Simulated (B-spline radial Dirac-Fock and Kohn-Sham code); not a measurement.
**Elastic scattering of 802 eV electrons by neutral roentgenium**

The computed values come from an atomic code on a B-spline grid: relativistic (Dirac) partial waves in the static field of the Dirac-Fock atom with Furness-McCarthy exchange, without polarisation or absorption potentials.

Input file task.json (cfg lists n, l and occupation; rrms is the nuclear radius in fm):

```json
{"items": [{
  "Z": 111,
  "q": 0,
  "cfg": [[1, 0, 2], [2, 0, 2], [2, 1, 6], [3, 0, 2], [3, 1, 6], [3, 2, 10], [4, 0, 2], [4, 1, 6], [4, 2, 10], [4, 3, 14], [5, 0, 2], [5, 1, 6], [5, 2, 10], [5, 3, 14], [6, 0, 2], [6, 1, 6], [6, 2, 10], [7, 0, 1]],
  "A": 282,
  "rrms": 6.0522,
  "do": "elastic",
  "energies": [[802.0, 0]],
  "theta": [0, 0.5, 1, 2, 4, 8, 12, 16, 24, 32, 45, 60, 75, 90, 105, 120, 135, 150, 165, 180]
}]}
```

Run with: `python xray2_run.py task.json out`

```csv
θ (°),dσ/dΩ (a₀²/sr),Sherman function
0,115,0.000
0.5,114,0.000
1,112,0.000
2,106,0.000
4,83.9,-0.001
8,37.0,-0.002
12,13.0,0.000
16,5.16,0.015
24,2.32,0.049
32,1.16,0.017
45,0.193,-0.291
60,0.603,0.153
75,0.0908,0.614
90,0.264,-0.318
105,0.380,-0.163
120,0.00788,-0.834
135,0.283,-0.006
150,0.0452,-0.023
165,0.427,-0.008
180,1.23,0.000
```

Question: What integrated cross sections go with this distribution?

Answer: The total elastic cross section is 11.5 a₀², the first transport cross section 3.17 a₀² and the second, weighted with (3/2) sin²θ, 3.88 a₀². The mean deflection is ⟨1 − cos θ⟩ = 0.275, and 13 % of the collisions scatter beyond 90°.

On this grid of angles the cross section has minima near 45°, 75°, 120°, 150°, from interference among the few low partial waves with large phase shifts.

Phase shifts modulo π (rad) for κ = −1 to −5: 1.055, -1.547, -0.717, -0.004, 0.723.
